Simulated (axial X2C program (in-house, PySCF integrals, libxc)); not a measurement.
**Spin–orbit effects down a group: molecules with Na (ions), CCSD(T)**

Computed with an in-house relativistic program for diatomic molecules, spin-free (one-electron X2C) or two-component (2c: spin–orbit coupling with atomic mean-field Coulomb and Gaunt terms, which also bring small scalar terms), in Dyall basis sets with cores contracted in-house; open shells are unrestricted.

Basis sets: Cs dyall-cv3z, Fr dyall-cv3z, H dyall-v3z, K dyall-cv3z, Li dyall-cv3z, Na dyall-cv3z, Rb dyall-cv3z. Frozen shells (counts by l): NaH⁺ Na 1s, H none, 9 electrons correlated; LiNa⁺ Na 1s, Li 1s, 9 electrons correlated; NaK⁺ K 2s1p, Na 2s1p, 9 electrons correlated; NaRb⁺ Rb 3s2p1d, Na 2s1p, 9 electrons correlated; NaCs⁺ Cs 4s3p2d, Na 2s1p, 9 electrons correlated; NaFr⁺ Fr 5s4p3d1f, Na 2s1p, 9 electrons correlated. Coupled cluster in natural virtuals with an MP2 remainder. Where the outer core of a metal is frozen, bonds come out longer and ionisation energies lower.

```json
{"molecule": "NaH⁺", "spin-free state": "M_S = 1/2, Λ = 0", "Re (Å)": "2.586", "ωe (cm⁻¹)": "309.1", "De (eV)": "0.07", "2c state": "Ω = 1/2", "Re 2c (Å)": "2.586", "ωe 2c (cm⁻¹)": "309.1", "De 2c (eV)": "0.07"}
{"molecule": "LiNa⁺", "spin-free state": "M_S = 1/2, Λ = 0", "Re (Å)": "3.388", "ωe (cm⁻¹)": "190.3", "De (eV)": "1.01", "2c state": "Ω = 1/2", "Re 2c (Å)": "3.388", "ωe 2c (cm⁻¹)": "190.3", "De 2c (eV)": "1.01"}
{"molecule": "NaK⁺", "spin-free state": "M_S = 1/2, Λ = 0", "Re (Å)": "4.127", "ωe (cm⁻¹)": "91.0", "De (eV)": "0.61", "2c state": "Ω = 1/2", "Re 2c (Å)": "4.128", "ωe 2c (cm⁻¹)": "91.0", "De 2c (eV)": "0.61"}
{"molecule": "NaRb⁺", "spin-free state": "M_S = 1/2, Λ = 0", "Re (Å)": "4.301", "ωe (cm⁻¹)": "76.9", "De (eV)": "0.51", "2c state": "Ω = 1/2", "Re 2c (Å)": "4.301", "ωe 2c (cm⁻¹)": "76.9", "De 2c (eV)": "0.51"}
{"molecule": "NaCs⁺", "spin-free state": "M_S = 1/2, Λ = 0", "Re (Å)": "4.548", "ωe (cm⁻¹)": "68.0", "De (eV)": "0.41", "2c state": "Ω = 1/2", "Re 2c (Å)": "4.547", "ωe 2c (cm⁻¹)": "68.0", "De 2c (eV)": "0.41"}
{"molecule": "NaFr⁺", "spin-free state": "M_S = 1/2, Λ = 0", "Re (Å)": "4.557", "ωe (cm⁻¹)": "66.4", "De (eV)": "0.42", "2c state": "Ω = 1/2", "Re 2c (Å)": "4.542", "ωe 2c (cm⁻¹)": "66.9", "De 2c (eV)": "0.43"}
```

Work out the shifts from the spin-free to the two-component result.



```tsv
molecule	2c state	ΔRe (Å)	Δωe (cm⁻¹)	ΔDe (eV)
NaH⁺	Ω = 1/2	0.000	0.0	0.00
LiNa⁺	Ω = 1/2	0.000	0.0	0.00
NaK⁺	Ω = 1/2	0.001	0.0	0.00
NaRb⁺	Ω = 1/2	0.000	0.0	0.00
NaCs⁺	Ω = 1/2	-0.001	0.0	0.00
NaFr⁺	Ω = 1/2	-0.015	noise	0.01
```

Shifts of one unit in the last digit are rounding. Where the truncated virtual spaces of the two runs make Δωe unreliable it is marked noise.

Fragments in 2c: Na+ + H, Na+ + Li, K+ + Na, Rb+ + Na, Cs+ + Na, Fr+ + Na. Each entry is the lowest single determinant of a limited PBE0 search at one distance. De goes to single-determinant-based atoms at the same level (for ions the charge split of lowest energy) and is withheld (n/a) where an atom does not fit its ground term or J level. Main or longest-lived isotopes.

Cost: 12 timed runs behind this (inputs of 2 atoms) took 3.9 to 27 s of wall time each (median 11 s), on one thread of various Arm Neoverse and Intel Xeon processors. The hosts were shared, so the times are rough.
